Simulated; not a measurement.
Reactions of `C[C](=O)[GaH][SiH3]`.

Isolated molecules relaxed with PBE0-D4/def2-TZVP; ΔE leaves out vibrations. CCSD(T)/CBS adds triple-zeta CCSD(T) − MP2 to the extrapolated MP2 energy (def2 sets, frozen cores). This one scheme is used for every species. Functionals use def2-TZVPP. Triplets are unrestricted, without spin–orbit coupling. def2 core potentials past Kr. For Ga, Mo outer-core shells are correlated without core-valence functions, which leaves a few kJ/mol of doubt a bond. Scalar relativity is left out up to krypton. One conformer a species, not always the lowest. Close contacts that the SMILES don't draw, and that count in the energies: O···B 1.75 Å in `BC(C)=O`.

```tsv
reaction	CCSD(T)/CBS(def2) (kJ/mol)
`C[C](=O)[GaH][SiH3]` + H₂ → `C[C](=O)[GaH2]` + SiH₄	4
`C[C](=O)[GaH][SiH3]` + NH₃ → `[NH2][GaH][SiH3]` + `CC=O`	?
`C[C](=O)[GaH][SiH3]` → `O=[CH][GaH][SiH3]` + `[CH2]` (triplet)	?
`C[C](=O)[GaH][SiH3]` + CH₃OH → `[CH3][GaH][SiH3]` + `CC(=O)O`	-134
`C[C](=O)[GaH][SiH3]` + `BN` → `[NH2][GaH][SiH3]` + `BC(C)=O`	71
`C[C](=O)[GaH][SiH3]` + `N[SiH3]` → `[SiH3][NH][GaH][SiH3]` + `CC=O`	-85
`C[C](=O)[GaH][SiH3]` + `N[SiH](Cl)Cl` → `[SiH3]N[SiH](Cl)Cl` + `C[C](=O)[GaH2]`	-30
`C[C](=O)[GaH][SiH3]` + `CCC[O][AlH2]` → `[AlH2][O][GaH][SiH3]` + `CCCC(C)=O`	-171
`C[C](=O)[GaH][SiH3]` → `C[C](=O)[GaH2]` + `[SiH2]`	?
`C[C](=O)[GaH][SiH3]` + `[OH][Mo]([OH])([F])([F])([F])[Cl]` → `C[O][Mo]([OH])([F])([F])([F])[Cl]` + `O=[CH][GaH][SiH3]`	46
```

**Question.** Fill in the missing values. (Estimate.)

**Answer.** The program gave: `C[C](=O)[GaH][SiH3]` + NH₃ → `[NH2][GaH][SiH3]` + `CC=O`: -70.7 kJ/mol; `C[C](=O)[GaH][SiH3]` → `O=[CH][GaH][SiH3]` + `[CH2]` (triplet): +478.5 kJ/mol; `C[C](=O)[GaH][SiH3]` → `C[C](=O)[GaH2]` + `[SiH2]`: +260.4 kJ/mol.

Largest T1 diagnostic: 0.025, for `[OH][Mo]([OH])([F])([F])([F])[Cl]`, so its coupled-cluster energy is less sure.

Wall-clock times of runs on species here (2 to 16 atoms): PBE0-D4/def2-TZVPP single point (24 runs), 0.05 to 11 s each on 2 to 4 threads, plus one NVIDIA H100 GPU for 3 of the runs; PBE0-D4/def2-TZVP vibrational analysis (21 runs), 0.15 s to 4.1 min each on 2 to 4 threads, plus one NVIDIA H100 GPU for one of the runs. They ran on various AMD EPYC, Arm Neoverse and Intel Xeon processors (where recorded). Some hosts and some GPUs were shared, and the program was a development build.
